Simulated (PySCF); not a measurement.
## C₆ coefficients of unlike pairs at PBE0

Calculated with PySCF 2.14 from the dipole response of each species, C₆(A,B) = (3/π) ∫ α_A(iu) α_B(iu) du, in atomic units, from isotropic polarisabilities. For ions this is the dispersion term alone; charge-induced terms of lower order in 1/R come first.

| species | configuration | basis | relativity | α (bohr³) | C₆ (like pair) |
| --- | --- | --- | --- | --- | --- |
| Fr | [Rn] 7s1 (2S) | aug-cc-pVTZ-X2C (10s9p7d4f) | spin-free X2C | 397.5 | 7116 |
| Co | [Ar] 3d7 4s2 (4F) | aug-cc-pVTZ with one added diffuse shell each of s, p, d, f, g type (9s8p6d4f3g) | none | 58.87 | 511.7 |
| Au⁻ | [Xe] 4f14 5d10 6s2 (1S) | aug-cc-pVTZ-PP with one added diffuse shell each of s, p, d, f, g type with ECP60MDF (7s7p6d4f3g) | core potential | 124.2 | 1623 |
| Au⁺ | [Xe] 4f14 5d10 (1S) | x2c-TZVPPall with one added diffuse shell each of s, p, d, f type (12s8p8d4f1g) | spin-free X2C | 13.67 | 101.9 |

Q: Estimate C₆ for Au⁺ with Au⁻.

A: The integral gives 334.6. The combination rule 2 C_A C_B / (C_A α_B/α_A + C_B α_A/α_B) gives 299.4 and the geometric mean 406.7.

No spin-orbit coupling is included.

The other pairs:

```json
{"pair": "Au⁻, Co", "C₆": "905.1"}
{"pair": "Au⁺, Fr", "C₆": "525.7"}
{"pair": "Au⁺, Co", "C₆": "192.5"}
{"pair": "Au⁻, Fr", "C₆": "3147"}
{"pair": "Co, Fr", "C₆": "1681"}
```
